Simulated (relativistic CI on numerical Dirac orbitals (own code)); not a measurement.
## What each ingredient does to the levels of Bh⁸⁷⁺

Base calculation: Dirac-Coulomb-Breit CI, orbitals from a KLI potential per configuration, a model potential for QED, unscaled Slater integrals.

Configurations in the expansion (outside the closed core [Ne]): 3s2 3p6 3d2, 3s2 3p5 3d3, 3s 3p6 3d3, 3s2 3p6 3d 4s, 3s2 3p6 3d 4p, 3s2 3p6 3d 4d, 3s2 3p5 3d2 4s, 3s2 3p6 3d 4f, 3s2 3p5 3d2 4p, 3s2 3p6 4s2, 3s2 3p6 4s 4p, 3p6 3d4, 3p5 3d5, 3p5 3d4 4s. Double excitations out of closed p, d and f shells are left out; levels of such configurations are missing from the list, as are those of other unlisted configurations, and high levels can miss mixing partners. These lack a partner that the ground configuration has and come out too high: 3s2 3p5 3d2 4p.

The lowest level and the first level of each name with at least 55 % of one term (blank where a level has no safe partner in the second run):

```csv
Level,Base (eV),Shift (eV)
3s2 3p6 3d2 3F_2,0.00,0.00
3s2 3p6 3d2 3P_0,41.82,-3.65
3s2 3p6 3d2 3F_3,413.56,+7.59
3s2 3p6 3d2 1G_4,434.99,+10.42
3s2 3p6 3d2 3P_1,440.70,+3.98
3s2 3p6 3d2 3F_4,839.55,+15.76
3s2 3p6 3d2 1S_0,895.16,+9.28
3s2 3p5 3d3 3I°_7,1282.24,+27.68
```

At this charge energies of transitions that change n are usually good to better than 1 %, and those within a shell (Δn = 0) to a few per cent.

**Question.** One thing was changed in a second run, which moved the levels as shown. Which?
A. Breit term removed
B. valence Slater integrals scaled by 0.9
C. configuration mixing switched off
D. QED terms removed
E. one mean potential for all configurations

**Answer.** A. Breit term removed. The Breit term mainly narrows fine-structure intervals, so removing it widens them.

LS names give the leading component of a level, which can be under half, so a name can repeat, a term be missing and a line seem to break the LS rules.

Timing: of two timed runs behind this, the shorter needed 0.83 s of wall time and the longer 1.4 s, on one thread of Arm Neoverse N1. The hosts were shared with other jobs.
